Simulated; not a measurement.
Steps of a relaxation of `C[SiH](S)O[SiH3]` with RKS PBE-D4/def2-SVP.

```sh
$ dft run in.yaml --threads 4 --pin off --events-out ev --progress --plain --max-ram 10444MiB
```

```yaml
crystal:
  periodic: [false, false, false]
  atoms:
    - {symbol: C, position_ang: [-1.814100, 0.192100, -0.522200]}
    - {symbol: Si, position_ang: [-0.426800, -0.824900, -0.078900]}
    - {symbol: S, position_ang: [-1.089400, -2.263000, 1.359000]}
    - {symbol: O, position_ang: [0.917100, 0.017800, 0.583000]}
    - {symbol: Si, position_ang: [1.935100, 1.163400, 0.131600]}
    - {symbol: H, position_ang: [-1.584900, 0.990900, -1.294300]}
    - {symbol: H, position_ang: [-2.657200, -0.357900, -0.938100]}
    - {symbol: H, position_ang: [-2.208800, 0.801100, 0.325800]}
    - {symbol: H, position_ang: [0.069300, -1.549100, -1.220300]}
    - {symbol: H, position_ang: [0.156800, -2.795200, 1.605400]}
    - {symbol: H, position_ang: [2.791600, 1.500100, 1.325100]}
    - {symbol: H, position_ang: [2.780700, 0.680200, -0.957700]}
    - {symbol: H, position_ang: [1.151100, 2.409700, -0.303700]}
basis:
  gaussian: {orbitals: def2-SVP}
hamiltonian: {xc: pbe, dispersion: d4}
relax: {f_tol: 0.03, max_steps: 200}
```

Positions (Å) and forces (eV/Å) along the path, 7 of 7 steps:

```xyz
13
step=1 energy=-29780.4274 eV
C    -1.814    0.192   -0.522   -1.300    2.790   -0.512
Si   -0.427   -0.825   -0.079    1.974   -0.561    1.444
S    -1.089   -2.263    1.359    0.081   -0.221    0.425
O     0.917    0.018    0.583   -2.628   -2.221    0.342
Si    1.935    1.163    0.132    0.982    2.317    0.064
H    -1.585    0.991   -1.294    0.172   -0.636    0.344
H    -2.657   -0.358   -0.938   -0.439   -0.550   -0.166
H    -2.209    0.801    0.326    0.059   -0.303    0.051
H     0.069   -1.549   -1.220    0.521   -0.519   -1.044
H     0.157   -2.795    1.605   -0.301    0.183   -0.166
H     2.792    1.500    1.325    0.025    0.092   -0.114
H     2.781    0.680   -0.958    0.536   -0.127   -0.701
H     1.151    2.410   -0.304    0.320   -0.244    0.032
13
step=2 energy=-29780.6984 eV
C    -1.822    0.203   -0.507   -0.781    1.271   -0.385
Si   -0.418   -0.876   -0.092    0.897   -0.151    0.810
S    -1.144   -2.244    1.408    0.337   -0.047   -0.089
O     0.885   -0.009    0.584   -1.329   -1.181    0.115
Si    1.926    1.167    0.145    0.769    1.223   -0.219
H    -1.548    0.976   -1.269    0.032   -0.240    0.164
H    -2.669   -0.362   -0.934   -0.108   -0.193   -0.048
H    -2.211    0.767    0.371    0.117   -0.169   -0.025
H     0.124   -1.563   -1.291    0.106   -0.237   -0.245
H     0.115   -2.758    1.577   -0.189   -0.043    0.059
H     2.788    1.534    1.323   -0.040   -0.041   -0.026
H     2.801    0.720   -0.981    0.154   -0.085   -0.168
H     1.193    2.412   -0.320    0.034   -0.107    0.057
13
step=3 energy=-29780.7726 eV
C    -1.838    0.248   -0.524   -0.305   -0.102   -0.004
Si   -0.420   -0.884   -0.079    0.483   -0.064    0.115
S    -1.108   -2.274    1.424   -0.022   -0.033    0.024
O     0.861   -0.007    0.582   -0.249   -0.157   -0.040
Si    1.925    1.195    0.135    0.315    0.215   -0.161
H    -1.529    0.995   -1.283    0.055   -0.013    0.020
H    -2.686   -0.333   -0.949    0.070    0.049    0.027
H    -2.212    0.790    0.370    0.050   -0.010   -0.019
H     0.133   -1.608   -1.285   -0.099    0.027    0.066
H     0.095   -2.896    1.634   -0.125    0.164   -0.150
H     2.783    1.555    1.313   -0.030   -0.053    0.027
H     2.819    0.749   -1.002   -0.081   -0.019    0.090
H     1.197    2.433   -0.321   -0.063   -0.002    0.006
13
step=4 energy=-29780.7196 eV rejected
C    -1.846    0.195   -0.518    0.332    0.184    0.104
Si   -0.378   -0.878   -0.023   -0.880    0.159   -0.471
S    -1.130   -2.215    1.459   -0.352    0.134    0.119
O     0.869    0.039    0.591    0.236    0.151   -0.028
Si    1.956    1.238    0.126   -0.229   -0.223    0.205
H    -1.483    0.914   -1.281   -0.135    0.097   -0.031
H    -2.710   -0.359   -0.940    0.127   -0.095    0.045
H    -2.184    0.772    0.366   -0.083    0.063   -0.035
H     0.076   -1.629   -1.239    0.257   -0.110    0.016
H     0.056   -2.834    1.448    0.541   -0.522    0.205
H     2.794    1.535    1.338    0.018    0.088   -0.106
H     2.820    0.729   -0.997    0.020    0.089   -0.018
H     1.182    2.458   -0.314    0.146   -0.016   -0.004
13
step=5 energy=-29780.7928 eV
C    -1.870    0.222   -0.520    0.037   -0.023   -0.011
Si   -0.411   -0.874   -0.080   -0.040    0.033    0.036
S    -1.108   -2.232    1.440   -0.002   -0.018    0.008
O     0.854    0.032    0.547    0.010    0.013   -0.041
Si    1.964    1.215    0.136   -0.024    0.035   -0.012
H    -1.577    0.961   -1.292    0.008    0.016   -0.020
H    -2.715   -0.375   -0.919    0.000   -0.014    0.003
H    -2.221    0.778    0.372   -0.004   -0.005    0.020
H     0.111   -1.628   -1.274    0.002    0.000    0.006
H     0.091   -2.871    1.555   -0.008   -0.008   -0.010
H     2.781    1.536    1.353    0.009   -0.013   -0.005
H     2.867    0.738   -0.972   -0.001   -0.003    0.019
H     1.256    2.462   -0.331    0.014   -0.013    0.005
13
step=6 energy=-29780.7944 eV
C    -1.874    0.218   -0.519    0.019   -0.002   -0.009
Si   -0.412   -0.866   -0.067   -0.003   -0.011    0.046
S    -1.110   -2.228    1.453    0.004    0.046   -0.020
O     0.852    0.054    0.545   -0.044   -0.014   -0.022
Si    1.970    1.227    0.132   -0.006    0.004    0.001
H    -1.582    0.957   -1.293   -0.002    0.004    0.004
H    -2.713   -0.386   -0.917    0.009   -0.007    0.006
H    -2.232    0.775    0.371    0.000   -0.003   -0.003
H     0.117   -1.635   -1.247   -0.004    0.003   -0.008
H     0.067   -2.909    1.519    0.016   -0.020   -0.002
H     2.790    1.542    1.349    0.006   -0.002   -0.001
H     2.873    0.738   -0.971    0.000    0.001    0.006
H     1.274    2.479   -0.338    0.005    0.000    0.001
13
step=7 energy=-29780.7953 eV
C    -1.880    0.213   -0.521    0.006   -0.001    0.008
Si   -0.415   -0.863   -0.064    0.003    0.013    0.005
S    -1.101   -2.211    1.471   -0.004    0.012   -0.007
O     0.846    0.068    0.532   -0.019   -0.002   -0.005
Si    1.977    1.232    0.132    0.004    0.003   -0.005
H    -1.590    0.957   -1.291    0.003   -0.002    0.000
H    -2.711   -0.399   -0.925   -0.001   -0.003   -0.001
H    -2.250    0.764    0.367    0.001   -0.003   -0.001
H     0.110   -1.640   -1.241   -0.002   -0.005    0.000
H     0.062   -2.920    1.504    0.008   -0.010    0.002
H     2.797    1.531    1.353    0.000   -0.001    0.000
H     2.879    0.740   -0.970    0.000    0.000    0.002
H     1.296    2.493   -0.334    0.002    0.000    0.003
```

Hardware: 4 threads of an Arm Neoverse V1 on a shared host. Wall time 14 s, peak host memory 0.17 GiB.
